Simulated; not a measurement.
Values are calculated unless marked as measured or tabulated.
Species: Tm III. Configuration: [Kr] 4d10 4f13 5s2 5p5 5f1 (not the ground configuration).

Level of theory: Dirac Kohn-Sham, PBE, spin-unpolarised, spherical densities, point nucleus; open shells fill j = l - 1/2 first (a radial shooting solver on a logarithmic mesh with Libxc functionals).

Energy parts (hartree):
part                       energy
total                 -13580.0807
kinetic                15040.6778
electron-nucleus      -33609.1310
Hartree                 5274.5823
exchange-correlation    -286.2097

Orbitals (lengths in bohr, moments of r in powers of bohr; r(max) is where P^2 peaks; r(90%) holds 90 % of the orbital's charge):
orbital	occ.	eigenvalue (hartree)	r(max)	<1/r>	<r^4>	r(90%)	small-component weight
1s1/2	2	-2177.158	0.01261	79.12	8.076e-07	0.0363	6.69e-02
2s1/2	2	-367.8166	0.07206	19.06	0.0001243	0.131	1.50e-02
2p1/2	2	-350.5949	0.05403	19.03	0.00007588	0.116	1.50e-02
2p3/2	4	-314.5690	0.06035	16.42	0.0001047	0.126	1.38e-02
3s1/2	2	-83.31575	0.2034	6.981	0.004691	0.324	4.84e-03
3p1/2	2	-75.74520	0.1912	6.896	0.004199	0.316	4.78e-03
3p3/2	4	-68.13736	0.2043	6.228	0.005333	0.335	4.42e-03
3d3/2	4	-55.23805	0.1611	6.115	0.003726	0.307	4.31e-03
3d5/2	6	-53.57539	0.1648	5.952	0.004010	0.313	4.20e-03
4s1/2	2	-17.10168	0.4648	2.919	0.1144	0.716	1.56e-03
4p1/2	2	-14.05889	0.4666	2.808	0.1281	0.738	1.47e-03
4p3/2	4	-12.34461	0.4947	2.577	0.1636	0.784	1.34e-03
4d3/2	4	-7.34354	0.4965	2.353	0.2265	0.851	1.15e-03
4d5/2	6	-7.03204	0.5056	2.296	0.2454	0.869	1.12e-03
4f5/2	6	-0.99895	0.4940	1.722	1.813	1.34	6.81e-04
4f7/2	7	-0.95438	0.4994	1.693	2.015	1.37	6.63e-04
5s1/2	2	-2.82323	1.090	1.095	4.131	1.76	3.18e-04
5p1/2	2	-1.98814	1.186	0.9684	6.760	1.99	2.54e-04
5p3/2	3	-1.76591	1.270	0.8910	8.972	2.14	2.21e-04
5d3/2	0	-0.72706	1.704	0.6028	47.71	3.25	1.02e-04
5d5/2	0	-0.70869	1.745	0.5881	52.11	3.32	9.80e-05
5f5/2	1	-0.22958	5.233	0.2063	2022	8.34	1.36e-05
5f7/2	0	-0.22917	5.247	0.2063	2040	8.36	1.40e-05
6s1/2	0	-0.70357	2.759	0.4167	162.9	4.42	5.79e-05
6p1/2	0	-0.52808	3.240	0.3472	333.4	5.30	4.15e-05
6p3/2	0	-0.49798	3.467	0.3264	413.7	5.59	3.75e-05

The highest occupied level is 5f5/2 at -6.247 eV. The configuration is held as typed, so some empty levels lie below it. The density falls to 0.001 e/bohr^3 at r = 3.67 bohr. Summed over all electrons, <r^2> = 69.45 bohr^2, which gives a Langevin (diamagnetic) susceptibility term of -55 x 10^-6 cm^3/mol.

Run time: the calculation behind this needed 0.3 s on one thread (processor not recorded).
